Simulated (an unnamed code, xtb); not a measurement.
One start relaxed at several levels (xtb for GFN2-xTB, else the unnamed code in def2-TZVP with def2 ECPs; the unnamed code runs unrestricted): SiI3, start shape: pyramidal, angles summing to 284°.

```xyz
4

Si     0.3070     0.6508     0.6850
I     -0.2142     1.3426    -1.6599
I     -1.7898    -0.6805     0.9683
I      1.6969    -1.3131     0.0066
```
Charge 0, spin multiplicity 2.

Bonds are judged by distance (1.2 times the sum of covalent radii, 1.32 for bridging hydrogen, 1.5 where pieces are held stiffly; atoms across a flat four-ring of two O, N, S or halogen bridges, and doubly bridged s-block atoms, are not joined).

The multiplicity alone is fixed; the levels may sit in different spatial states.

```tsv
level	first stationary point	lowering from it (kcal/mol)	final structure	point group	I–Si bonds (Å)	lowest mode (cm⁻¹)	rough cost (core-s, shared machine)
GFN2-xTB	minimum	0.0	same bonds, pyramidal, angles summing to 327°	C3v	2.494	60	-
PBE0-D3(BJ)	minimum	0.0	[?]	C3v	[?]	68	300
```

Estimate the withheld PBE0-D3(BJ) entries.


- PBE0-D3(BJ), final structure: same bonds, pyramidal, angles summing to 332°
- PBE0-D3(BJ), I–Si bonds (Å): 2.443

Spin–orbit coupling is left out, which matters for heavy atoms.
GFN2-xTB: This xTB method has no spin polarisation; the multiplicity only sets the occupations.
PBE0-D3(BJ): At the end point <S²> = 0.76.
